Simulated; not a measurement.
Computed with an electronic-structure code on PBE0-D4/def2-TZVP structures; ΔE is electronic, products minus reactants. CCSD(T)/CBS adds triple-zeta CCSD(T) − MP2 to the extrapolated MP2 energy (def2 sets, frozen cores). Functionals use def2-TZVPP. B3LYP here is the variant with VWN-RPA as its local correlation; programs differ in this. One conformer a species, not always the lowest.

Reaction (redistribution): `C[SiH2][AlH][OH]` + `BCC(N)F` → `C[SiH2]C(N)F` + `B[CH2][AlH][OH]`

| level | ΔE (kcal/mol) | difference from CCSD(T)/CBS |
| --- | --- | --- |
| PBE-D4 | -10.0 | 0.2 |
| PBE0-D4 | -9.0 | 1.2 |
| B3LYP-D4 | -11.0 | -0.8 |
| ωB97X-V | -9.2 | 1.0 |
| B2PLYP | -10.7 | -0.5 |
| B3LYP | -10.2 | 0.0 |
| MP2/def2-TZVPP | -11.8 | -1.6 |
| SCS-MP2/def2-TZVPP | -10.6 | -0.4 |
| CCSD/def2-TZVPP | -8.9 | 1.3 |
| CCSD/CBS(def2) | -9.5 | 0.7 |
| CCSD(T)/CBS | -10.2 | 0 |

Largest T1 diagnostic among the species: 0.013.

In def2-TZVPP, CCSD(T) changes the Hartree–Fock value by −3.7 kcal/mol (the triples alone add −0.7 kcal/mol) and MP2 changes it by −5.9 kcal/mol. From PBE to PBE0 (25 % exact exchange), in def2-TZVPP and without D4, ΔE moves by +1.0 kcal/mol. The D4 term adds −0.8 kcal/mol with B3LYP and −0.4 kcal/mol with PBE0; it sums over pairs of atoms, weighted by their polarisabilities, and B3LYP, whose exchange is more repulsive, gets the larger term.

CCSD(T)/CBS has its own doubt, a few kJ/mol and more with outer-core shells, so smaller differences from it don't rank the levels.

Wall-clock times of runs on species here (10 to 13 atoms): PBE-D4/def2-TZVPP single point (4 runs), 2.4 to 2.8 s each; B3LYP-D4/def2-TZVPP single point (4 runs), 4 to 4.9 s each; PBE0-D4/def2-TZVP relaxation (4 runs), 27 to 49 s each; CCSD(T)/def2-TZVPP single point (4 runs), 66 s to 3.8 min each. They ran on 2 to 4 threads of various Arm Neoverse and Intel Xeon processors. The hosts were shared with other jobs. The program was a development build.
